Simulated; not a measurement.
Reactions of CH$_{9}$NSiSn (`N[CH]([SiH3])[SnH3]`).

Calculated with an electronic-structure code (gas phase, PBE0-D4/def2-TZVP geometries, no zero-point term in ΔE). CCSD(T)/CBS adds triple-zeta CCSD(T) − MP2 to the extrapolated MP2 energy (def2 sets, frozen cores). This one scheme is used for every species. def2 core potentials past Kr. For In, Sn outer-core shells are correlated without core-valence functions, which leaves a few kJ/mol of doubt a bond. One conformer a species, not always the lowest.

Problem. Order these by ΔE at CCSD(T)/CBS, lowest first. (Best estimate.)
A. `N[CH]([SiH3])[SnH3]` + H₂ → `[SiH3][CH2][SnH3]` + NH₃
B. `N[CH]([SiH3])[SnH3]` + `BNC` → `BN(C)[SiH3]` + `N[CH2][SnH3]`
C. `N[CH]([SiH3])[SnH3]` + H₂O → `O[CH]([SiH3])[SnH3]` + NH₃
D. `N[CH]([SiH3])[SnH3]` + H₂ → `N[CH2][SnH3]` + SiH₄
E. `N[CH]([SiH3])[SnH3]` + CH₃NH₂ → `C[NH][SnH3]` + `NC[SiH3]`
F. `N[CH]([SiH3])[SnH3]` + `[CH3][AlH][SiH3]` → `[CH3][AlH][SiH2][SnH3]` + `NC[SiH3]`
G. `N[CH]([SiH3])[SnH3]` + `[InH3]` → `N[CH]([SiH3])[InH2]` + `[SnH4]`
H. `N[CH]([SiH3])[SnH3]` + H–F → `N[CH](F)[SnH3]` + SiH₄

Solution. A (-1.32 eV), F (-0.61 eV), B (-0.42 eV), D (-0.26 eV), E (-0.08 eV), G (+0.02 eV), C (+0.24 eV), H (+0.54 eV).

Largest T1 diagnostic: 0.014, for `[InH3]`.

Wall times of runs on species here (2 to 13 atoms): PBE0-D4/def2-TZVP relaxation (20 runs), 0.15 to 52 s each; PBE0-D4/def2-TZVP vibrational analysis (17 runs), 0.15 s to 3.8 min each. They ran on 2 to 4 threads of various AMD EPYC and Arm Neoverse processors (where recorded). Some hosts were shared with other jobs. The program was a development build.
